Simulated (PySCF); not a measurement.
## Dipole moment and polarisability of Ti(C5H4Me)(SMe)3

Ti(C5H4Me)(SMe)3, C9H16S3Ti (singlet state).
Cartesian coordinates in Å at the PBE0-D3(BJ)/def2-SVP level; atoms count from 1:
```
atom  x, y, z in Å
Ti1    0.1867    0.0463   -0.2180
C2     0.5155    0.7582    1.9852
C3     1.0553    2.1202    2.2687
C4    -0.8555    0.4230    1.8083
C5    -0.9481   -0.9644    1.5419
C6     0.3640   -1.4969    1.5466
C7     1.2611   -0.4399    1.8268
H8     2.0976    2.2100    1.9348
H9     1.0181    2.3320    3.3498
H10    0.4656    2.8885    1.7490
H11   -1.6846    1.1278    1.8533
H12   -1.8647   -1.5139    1.3301
H13    0.6394   -2.5312    1.3494
H14    2.3460   -0.5198    1.8765
S15    2.2995    0.6526   -0.7974
C16    2.1764    0.7847   -2.6120
H17    1.7722   -0.1451   -3.0359
H18    3.1871    0.9648   -3.0049
H19    1.5164    1.6196   -2.8869
S20   -0.8758    1.8215   -1.1755
C21   -2.6432    1.3886   -1.2101
H22   -2.7806    0.4138   -1.7003
H23   -3.1758    2.1672   -1.7740
H24   -3.0613    1.3453   -0.1935
S25   -0.5711   -1.5153   -1.7078
C26   -0.6267   -3.2242   -1.1009
H27    0.3869   -3.6047   -0.9137
H28   -1.0957   -3.8446   -1.8773
H29   -1.2241   -3.3064   -0.1817
```

Level: PBE0/def2-SVPD (PySCF), static field, nuclei fixed, core orbitals frozen in the response. The polarisability tensor in these axes (au):

```
x   207.47   6.16   2.16
y     6.16 214.38   4.13
z     2.16   4.13 204.84
```

Q: What are the eigenvalues, a third of the trace, and Δα (Δα² = ½Σ(αi − αj)² over the three pairs)?

A: Principal values 203.28, 203.94 and 219.47 au; mean 208.90 au = 30.96 Å³ = 34.44 × 10⁻⁴⁰ C²·m²/J; Δα = 15.87 au (8 % of the mean).

Q: What is the dipole moment, and where does it point?

A: (-1.31, -1.64, 2.25) D, 3.08 D in size, pointing from the negative to the positive side. Measured along this direction, the outermost atoms are H18 at the negative end and H12 at the positive end.

Q: Find the Langevin capture rate constant for NO+ (29.998 u) meeting this molecule (267.989 u), k = 2.342 × 10⁻⁹ cm³/s × √(α in Å³ / reduced mass in u).

A: The reduced mass is 26.98 u, so k = 2.51 × 10⁻⁹ cm³/s. The formula leaves out the permanent dipole, which adds to the capture rate.

Q: Traceless (Buckingham) quadrupole moment about the centre of nuclear charge: eigenvalues?

A: -4.62, 0.98, 3.64 D·Å. The values depend on the origin, since the dipole doesn't vanish. The electronic extent ⟨r²⟩ about the same centre is 3416 bohr², a root-mean-square distance of 2.61 Å for the 140 electrons.

Q: How large is μ²/3kT at 350 K beside α?

A: In Gaussian units μ²/3kT = 65.44 Å³ against 30.96 Å³, a ratio of 2.11; the Debye molar polarisation (4π/3)N_A(α + μ²/3kT) is 243.2 cm³/mol, leaving out the vibrational part.

Q: Give the principal axes and the span of the nuclei along them.

A: Largest value along (0.48, 0.82, 0.30), where the nuclei span 7.69 Å; middle along (0.87, -0.38, -0.32), 6.46 Å; least along (0.15, -0.42, 0.90), 5.40 Å. The response follows the extents in order.

Q: Refractivity n − 1 of an ideal gas of it at 298.15 K and 1 atm, from the electronic α?

A: N = p/kT = 2.4615 × 10¹⁹ cm⁻³, so n − 1 = 2π × N × 30.96 × 10⁻²⁴ cm³ = 4788 × 10⁻⁶ at long wavelengths, for an ideal gas.

Geometry: PBE0-D3(BJ)/def2-SVP; no solvent, vibrations or thermal averaging.

The run behind these numbers computed excited states as well. Hardware: AMD EPYC 9R45, 2 threads, no GPU, shared host with 96 logical CPUs at a one-minute load of 23. Cost: 2.0 min wall, 4.6 min CPU (with the writing of density and orbital grids), 3.5 GiB resident at most.
